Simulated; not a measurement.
Consider the formal exchange of groups at the Al–C bond: `C[CH](C)[AlH][NH2]` + `CNCCN` → `CN[CH2][AlH][NH2]` + `CC(C)CN`.

Calculated with an electronic-structure code (gas phase, PBE0-D4/def2-TZVP geometries, no zero-point term in ΔE). CCSD(T)/CBS is the MP2 limit (def2-TZVPP, def2-QZVPP) plus CCSD(T) − MP2 in def2-TZVPP, frozen cores. DFT in def2-TZVPP. B3LYP here is the variant with VWN-RPA as its local correlation; programs differ in this. One conformer a species, not always the lowest.

`C[CH](C)[AlH][NH2]`:

Cartesian coordinates in Å:
```
C -0.128 1.519 0.019
C 0.707 0.242 -0.039
C 1.346 -0.062 1.318
Al -0.290 -1.310 -0.727
N -1.963 -1.106 -1.270
H -0.973 1.414 0.708
H 0.465 2.372 0.371
H -0.538 1.791 -0.958
H 1.527 0.407 -0.755
H 0.588 -0.225 2.092
H 1.977 -0.955 1.290
H 1.973 0.770 1.660
H 0.325 -2.773 -0.818
H -2.543 -1.846 -1.630
H -2.473 -0.238 -1.261
```

`CNCCN`:

```xyz
15

C    -0.503    1.323   -1.610
N    -0.660    0.357   -0.545
C     0.570   -0.321   -0.193
C     0.355   -1.218    1.016
N    -0.070   -0.536    2.224
H    -1.473    1.756   -1.864
H     0.144    2.136   -1.272
H    -0.059    0.908   -2.530
H    -1.356   -0.331   -0.807
H     0.989   -0.911   -1.029
H     1.316    0.445    0.053
H     1.275   -1.772    1.225
H    -0.400   -1.974    0.764
H    -0.816    0.107    1.982
H     0.688    0.032    2.584
```

`CN[CH2][AlH][NH2]`:

Cartesian coordinates in Å:
```
C -1.404 -0.949 0.406
N -1.198 0.187 -0.462
C -0.357 1.214 0.144
Al 1.531 0.648 0.220
N 2.021 -0.675 -0.843
H -1.806 -0.685 1.399
H -2.090 -1.659 -0.062
H -0.453 -1.468 0.565
H -2.098 0.576 -0.715
H -0.373 2.103 -0.501
H -0.730 1.558 1.127
H 2.631 1.334 1.138
H 1.380 -1.128 -1.476
H 2.948 -1.055 -0.940
```

`CC(C)CN`:

```xyz
16

C     1.033   -0.365    0.986
C    -0.189   -0.415    0.083
C    -0.004   -1.440   -1.026
C    -0.512    0.955   -0.518
N    -0.826    2.029    0.404
H     0.900    0.339    1.813
H     1.243   -1.344    1.423
H     1.918   -0.057    0.421
H    -1.054   -0.718    0.690
H     0.187   -2.437   -0.621
H     0.848   -1.174   -1.660
H    -0.888   -1.501   -1.666
H    -1.358    0.845   -1.205
H     0.337    1.277   -1.135
H    -0.038    2.236    1.004
H    -1.598    1.771    1.006
```

| level | ΔE (kcal/mol) | difference from CCSD(T)/CBS |
| --- | --- | --- |
| PBE-D4 | -0.5 | 0.4 |
| r2SCAN-D4 | -0.7 | 0.2 |
| PBE0-D4 | -0.5 | 0.4 |
| B3LYP-D4 | -0.6 | 0.3 |
| ωB97X-V | -0.8 | 0.1 |
| ωB97M-V | -0.9 | 0.0 |
| B2PLYP | -0.3 | 0.6 |
| PBE | -0.1 | 0.8 |
| r2SCAN | -0.6 | 0.3 |
| PBE0 | -0.1 | 0.8 |
| B3LYP | 0.1 | 1.0 |
| HF/def2-TZVPP | 0.5 | 1.4 |
| MP2/def2-TZVPP | -0.8 | 0.1 |
| SCS-MP2/def2-TZVPP | -0.5 | 0.4 |
| CCSD/def2-TZVPP | -0.6 | 0.3 |
| CCSD(T)/def2-TZVPP | -0.7 | 0.2 |
| HF/def2-QZVPP | 0.5 | 1.4 |
| MP2/def2-QZVPP | -0.9 | 0.0 |
| SCS-MP2/def2-QZVPP | -0.6 | 0.3 |
| HF/CBS(def2) | 0.5 | 1.4 |
| MP2/CBS(def2) | -1.0 | -0.1 |
| CCSD/CBS(def2) | -0.7 | 0.2 |
| CCSD(T)/CBS | -0.9 | 0 |

Largest T1 diagnostic among the species: 0.010.

In def2-TZVPP, CCSD(T) changes the Hartree–Fock value by −1.2 kcal/mol (the triples alone add −0.2 kcal/mol) and MP2 changes it by −1.3 kcal/mol.

CCSD(T)/CBS has its own doubt, a few kJ/mol and more with outer-core shells, so smaller differences from it don't rank the levels.

Wall-clock times of runs on species here (14 to 16 atoms): PBE-D4/def2-TZVPP single point (4 runs), 2.6 to 7 s each on 2 to 4 threads, plus one NVIDIA H100 GPU for one of the runs; r2SCAN-D4/def2-TZVPP single point (4 runs), 4.9 to 8.1 s each on 2 to 4 threads, plus one NVIDIA H100 GPU for one of the runs; B97M-V/def2-TZVPP single point (3 runs), 6.5 to 12 s each on 2 to 4 threads, plus one NVIDIA H100 GPU for one of the runs; wB97M-V/def2-TZVPP single point (4 runs), 13 to 18 s each on 2 to 4 threads, plus one NVIDIA H100 GPU for one of the runs; MP2/def2-QZVPP single point (4 runs), 12 to 48 s each on 2 to 4 threads, plus one NVIDIA H100 GPU for one of the runs; CCSD(T)/def2-TZVPP single point (4 runs), 15 s to 16 min each on 2 to 4 threads, plus one NVIDIA H100 GPU for one of the runs. They ran on various AMD EPYC and Arm Neoverse processors (where recorded). Some hosts and some GPUs were shared with other jobs. The program was a development build.
